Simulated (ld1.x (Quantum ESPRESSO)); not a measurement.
## Pseudopotential generation for Tm: TM, PBE, scalar-relativistic.

- Element: Tm (Z = 69)
- Generator: ld1.x (Quantum ESPRESSO) 7.5
- Type: norm-conserving Troullier–Martins (Kleinman–Bylander form)
- Functional: PBE
- Relativity: scalar-relativistic
- Frozen core: [Kr] 4d10
- Valence charge: 23
- Reference configuration: 4f13 5s2 5p6 5d0 6s2 6p0
- Partial waves: 5s (bound): rc 1.80 bohr; 5p (bound): rc 2.05 bohr; 5d (bound, empty): rc 2.60 bohr; 4f (bound): rc 1.20 bohr
- Local potential: all-electron potential smoothed inside 1.05 bohr (lloc = -2)
- Core correction: none

Occupied shells without a wave of their own: 6s. They enter only through the test configuration that unscreens the potential.

(1) Is a potential produced?

Results:

(1) No. ld1.x (Quantum ESPRESSO) 7.5 stopped with "run_pseudo: Errors in PS-KS equation": the pseudo-atom solver did not find the valence states with the expected number of nodes, which is the usual sign of a ghost state. Before that it printed "Warning: n=2, l=0 expected 1 nodes, found 2".

Timing: the run behind this lasted 0.68 s of wall time on one thread (processor not recorded).
